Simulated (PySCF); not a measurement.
Molecule: `BrC`, CH$_{3}$Br.

Atom-mapped SMILES (the numbers label the heavy atoms): `[CH3:1][Br:2]`. Hydrogens are named by the atom that carries them.

Geometry PBE0-D3(BJ)/def2-SVP throughout; GIAO in PySCF, gas phase, one conformer, non-relativistic; equivalent atoms averaged; functional PBE0.

(1) How do the absolute shieldings σ depend on the basis set? (ppm; last column core-seconds on shared hosts with different chips, so compare them loosely)

(2) Which nucleus moves most, in ppm?

(3) Taking the largest basis, pcSseg-3 (262 functions), as the yardstick, rank the others by their worst heavy-atom deviation.

Answers

(1) 
```tsv
basis set	functions	C1	Br2	H(C1)	core-s
STO-3G	26	211.2	2774.7	31.47	0.8
pcSseg-0	40	174.4	2552.6	30.76	2.8
6-31G	42	182.4	2602.3	30.33	1.7
6-31G*	52	174.9	2573.4	29.52	2
cc-pVDZ	56	177.0	2558.6	28.85	2.2
def2-SVP	61	175.2	2543.2	28.99	2
pcSseg-1	73	163.7	2506.5	28.59	1.6
aug-cc-pVDZ	86	173.4	2556.1	28.73	6.2
def2-TZVP	97	166.2	2538.4	28.89	3.4
cc-pVTZ	115	167.0	2540.3	28.69	9.1
pcSseg-2	141	163.2	2507.6	28.55	6.3
pcSseg-3	262	163.0	2505.9	28.52	29
```

(2) Br2 (bromine bonded to C): from 2505.9 ppm with pcSseg-3 to 2774.7 ppm with STO-3G. The smallest spread is 2.95 ppm, at H(C1). Proton shifts span only some 12 ppm, so a few tenths of a ppm matter as much there as several ppm in carbon.

(3) pcSseg-1 0.8 ppm (73 functions), pcSseg-2 1.7 ppm (141 functions), def2-TZVP 32.6 ppm (97 functions), cc-pVTZ 34.4 ppm (115 functions), def2-SVP 37.4 ppm (61 functions), pcSseg-0 46.8 ppm (40 functions), aug-cc-pVDZ 50.3 ppm (86 functions), cc-pVDZ 52.7 ppm (56 functions), 6-31G* 67.5 ppm (52 functions), 6-31G 96.4 ppm (42 functions), STO-3G 268.8 ppm (26 functions).

Relativistic effects, spin–orbit coupling among them, are left out; they matter for Br and for the light atoms bonded to it.

A small basis that lands close on one nucleus may do so by chance; judge by the trend and by all nuclei.

Hardware for the timed runs behind this: one thread of AMD EPYC 9R45 or Arm Neoverse N1 (where recorded). Some machines were shared with other jobs.
